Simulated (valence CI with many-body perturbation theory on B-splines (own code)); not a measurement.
## Which ion has this spectrum?

A relativistic CI+MBPT calculation for an atom or ion with 13 electrons gives these levels (eV):

```tsv
J	Parity	E	g
1/2	odd	0.0	0.64
1/2	even	198.8	2.07
3/2	odd	596.2	1.32
3/2	even	759.4	1.61
5/2	even	780.6	1.33
3/2	even	802.9	0.97
1/2	even	815.5	1.28
3/2	even	864.5	0.83
5/2	even	984.8	1.19
3/2	odd	994.2	0.86
3/2	odd	1009.3	0.92
5/2	odd	1020.4	1.01
1/2	odd	1051.2	0.41
3/2	odd	1061.1	1.27
```

The energies are calculated, and their last digits are not significant.

(1) Which is it?
A. Pb69+
B. Po71+
C. Tl68+
D. Hg67+

## Answers

(1) A. Pb69+, ground level (3s^2 3p1/2) J=1/2.

Run time: the run behind this took 67 s of wall time on one thread of Arm Neoverse V1. The host was shared with other jobs.
